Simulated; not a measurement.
Reactions of CH5ClGeOSi, SMILES `Cl[SiH2][GeH]1[CH2][O]1`.

Program: an electronic-structure code. Geometries: PBE0-D4/def2-TZVP. ΔE: electronic, gas phase. CBS: MP2 limit from def2 TZ/QZ plus the TZ coupled-cluster correction, frozen cores. This one scheme is used for every species, atoms too. Open shells (•) are unrestricted, without spin–orbit coupling. Spin–orbit coupling would lower the free atoms: a little for C, Cl, O, Si; clearly for Ge. Bonds to Ge are less sure, by a few kJ/mol each and by 10 to 20 or more in all where they break to atoms, as the def2 sets lack core-valence functions. Scalar relativity is left out up to krypton. One conformer a species, not always the lowest.

Question: Order these by ΔE at CCSD(T)/CBS, lowest first. (Estimate.)
A. `Cl[SiH2][GeH]1[CH2][O]1` + `CF` → `F[CH2][GeH]1[CH2][O]1` + `[SiH3]Cl`
B. `Cl[SiH2][GeH]1[CH2][O]1` → C• + Cl• + Ge• + 5 H• + O• + Si•
C. `Cl[SiH2][GeH]1[CH2][O]1` + `C=N` → `C=[N][GeH]1[CH2][O]1` + `[SiH3]Cl`
D. `Cl[SiH2][GeH]1[CH2][O]1` + HCl → `[Cl][GeH]1[CH2][O]1` + `[SiH3]Cl`
E. `Cl[SiH2][GeH]1[CH2][O]1` + H₂ → `[SiH3][GeH]1[CH2][O]1` + HCl
F. `Cl[SiH2][GeH]1[CH2][O]1` → `[CH3][Ge]1([Cl])[O][SiH2]1`
G. `Cl[SiH2][GeH]1[CH2][O]1` → `[Cl][GeH]1[CH2][O]1` + `[SiH2]`
H. `Cl[SiH2][GeH]1[CH2][O]1` + H₂O → `[OH][GeH]1[CH2][O]1` + `[SiH3]Cl`

Answer: F (-41.4 kcal/mol), D (-10.8 kcal/mol), H (+0.5 kcal/mol), C (+3.6 kcal/mol), A (+11.9 kcal/mol), E (+16.3 kcal/mol), G (+67.7 kcal/mol), B (+777.7 kcal/mol).

Largest T1 diagnostic: 0.015, for `C=[N][GeH]1[CH2][O]1`.

Wall-clock times of runs on species here (2 to 10 atoms): PBE0-D4/def2-TZVP vibrational analysis (10 runs), 0.15 s to 2.4 min each; PBE0-D4/def2-TZVP relaxation (14 runs), 0.15 to 68 s each. They ran on 2 to 4 threads of various AMD EPYC, Arm Neoverse and Intel Xeon processors (where recorded). Some hosts were shared with other jobs. The program was a development build.
